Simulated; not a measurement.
Results of a calculation; reference values are marked as such.
The mercury ion Hg3+, 77 electrons, occupied as [Xe] 4f14 5d9 (the NIST ground configuration).

Code: a radial shooting solver on a logarithmic mesh with Libxc functionals. Model: non-relativistic Kohn-Sham, r2SCAN, spin-unpolarised, spherical densities, point nucleus; meta-GGA in the generalised Kohn-Sham scheme; relativity is left out, which matters for an element this heavy.

Energy parts (hartree):
part                       energy
total                 -18411.1114
kinetic                18406.7799
electron-nucleus      -43750.7628
Hartree                 7281.4231
exchange-correlation    -348.5517

Orbitals (lengths in bohr, moments of r in powers of bohr; <r^-3> diverges for s and p1/2; r(max) is where P^2 peaks; r(90%) holds 90 % of the orbital's charge):
1s: occ. 2; eigenvalue (hartree) -2761.283; r(max) 0.01256; r(90%) 0.0336; <r> 0.01893
2s: occ. 2; eigenvalue (hartree) -464.2621; r(max) 0.06821; r(90%) 0.122; <r> 0.07965
2p: occ. 6; eigenvalue (hartree) -446.4201; r(max) 0.05293; r(90%) 0.109; <r^-3> 18140; <r> 0.06732
3s: occ. 2; eigenvalue (hartree) -110.5662; r(max) 0.1861; r(90%) 0.292; <r> 0.2006
3p: occ. 6; eigenvalue (hartree) -102.1428; r(max) 0.1751; r(90%) 0.284; <r^-3> 3973; <r> 0.1912
3d: occ. 10; eigenvalue (hartree) -86.45500; r(max) 0.1377; r(90%) 0.258; <r^-3> 707.0; <r> 0.1670
4s: occ. 2; eigenvalue (hartree) -24.87786; r(max) 0.4143; r(90%) 0.629; <r> 0.4404
4p: occ. 6; eigenvalue (hartree) -21.19161; r(max) 0.4135; r(90%) 0.642; <r^-3> 942.1; <r> 0.4442
4d: occ. 10; eigenvalue (hartree) -14.42304; r(max) 0.4059; r(90%) 0.671; <r^-3> 148.7; <r> 0.4514
4f: occ. 14; eigenvalue (hartree) -5.35769; r(max) 0.3628; r(90%) 0.749; <r^-3> 32.90; <r> 0.4713
5s: occ. 2; eigenvalue (hartree) -4.71324; r(max) 0.9149; r(90%) 1.43; <r> 0.9996
5p: occ. 6; eigenvalue (hartree) -3.51707; r(max) 0.9667; r(90%) 1.56; <r^-3> 162.6; <r> 1.078
5d: occ. 9; eigenvalue (hartree) -1.61255; r(max) 1.136; r(90%) 2.05; <r^-3> 16.78; <r> 1.361

The highest occupied level is 5d at -43.880 eV. For comparison, the ionisation energy in NIST's Atomic Spectra Database is 48.6 eV (measured). In exact Kohn-Sham theory the highest level is minus the ionisation energy, but local and semilocal functionals leave it too shallow, through self-interaction and a potential that decays too fast; potentials with the right tail come closer. The density falls to 0.001 e/bohr^3 at r = 3.19 bohr. Summed over all electrons, <r^2> = 37.91 bohr^2, which gives a Langevin (diamagnetic) susceptibility term of -30 x 10^-6 cm^3/mol. Virial ratio -V/T = 2.00024.

Beside tabulated values, note that spin-unpolarised runs miss the spin-polarisation part of the exchange energy of open shells.

Timing: the calculation behind this needed 0.14 s of wall time on one thread (processor not recorded).
